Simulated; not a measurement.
All-electron atom: the radium ion Ra4+ in [Hg] 6p4.

Method: Dirac Kohn-Sham, Wu-Cohen GGA, spin-unpolarised, spherical densities, finite nucleus; open shells fill j = l - 1/2 first; Fermi nuclear charge, rms radius 5.7211 fm; computed with a radial shooting solver on a logarithmic mesh with Libxc functionals.

Energy parts (eV):
part                       energy
total                  -681207.22
kinetic                 815078.41
electron-nucleus      -1738349.62
Hartree                 254006.33
exchange-correlation    -11942.34

Orbitals (lengths in bohr, moments of r in powers of bohr; <r^-3> diverges for s and p1/2; r(90%) holds 90 % of the orbital's charge):
| orbital | occ. | eigenvalue (eV) | r(90%) | <r^-3> |
|---|---|---|---|---|
| 1s1/2 | 2 | -103929.5 | 0.0269 | - |
| 2s1/2 | 2 | -19112.24 | 0.0954 | - |
| 2p1/2 | 2 | -18419.81 | 0.0829 | - |
| 2p3/2 | 4 | -15344.62 | 0.0957 | 30090 |
| 3s1/2 | 2 | -4767.816 | 0.232 | - |
| 3p1/2 | 2 | -4449.904 | 0.224 | - |
| 3p3/2 | 4 | -3749.963 | 0.248 | 7319 |
| 3d3/2 | 4 | -3232.099 | 0.223 | 1296 |
| 3d5/2 | 6 | -3086.920 | 0.229 | 1022 |
| 4s1/2 | 2 | -1197.159 | 0.493 | - |
| 4p1/2 | 2 | -1055.312 | 0.498 | - |
| 4p3/2 | 4 | -877.0710 | 0.548 | 1879 |
| 4d3/2 | 4 | -647.1287 | 0.561 | 308.3 |
| 4d5/2 | 6 | -614.0137 | 0.577 | 237.0 |
| 4f5/2 | 6 | -313.0098 | 0.602 | 56.32 |
| 4f7/2 | 8 | -304.7753 | 0.610 | 52.99 |
| 5s1/2 | 2 | -277.9172 | 1.04 | - |
| 5p1/2 | 2 | -225.0117 | 1.10 | - |
| 5p3/2 | 4 | -185.7756 | 1.21 | 411.1 |
| 5d3/2 | 4 | -108.6626 | 1.43 | 53.13 |
| 5d5/2 | 6 | -103.0606 | 1.47 | 40.26 |
| 5f5/2 | 0 | -29.5990 | 2.71 | 3.321 |
| 5f7/2 | 0 | -29.1445 | 2.76 | 3.071 |
| 6s1/2 | 2 | -69.5107 | 2.30 | - |
| 6p1/2 | 2 | -54.5987 | 2.57 | - |
| 6p3/2 | 2 | -47.8773 | 2.83 | 70.40 |
| 6d3/2 | 0 | -29.4209 | 3.73 | 7.114 |
| 6d5/2 | 0 | -28.6663 | 3.82 | 5.497 |
| 7s1/2 | 0 | -27.1503 | 4.66 | - |
| 7p1/2 | 0 | -22.5339 | 5.22 | - |

The highest occupied level is 6p3/2 at -47.877 eV. For comparison, the ionisation energy in NIST's Atomic Spectra Database is 53 eV (theoretical). In exact Kohn-Sham theory the highest level is minus the ionisation energy, but local and semilocal functionals leave it too shallow, through self-interaction and a potential that decays too fast; potentials with the right tail come closer. The density falls to 0.001 e/bohr^3 at r = 3.53 bohr. Summed over all electrons, <r^2> = 44.89 bohr^2, which gives a Langevin (diamagnetic) susceptibility term of -35.6 x 10^-6 cm^3/mol.

Beside tabulated values, note that spin-unpolarised runs miss the spin-polarisation part of the exchange energy of open shells.

The calculation behind this needed 0.18 s of wall time on one thread (processor not recorded).
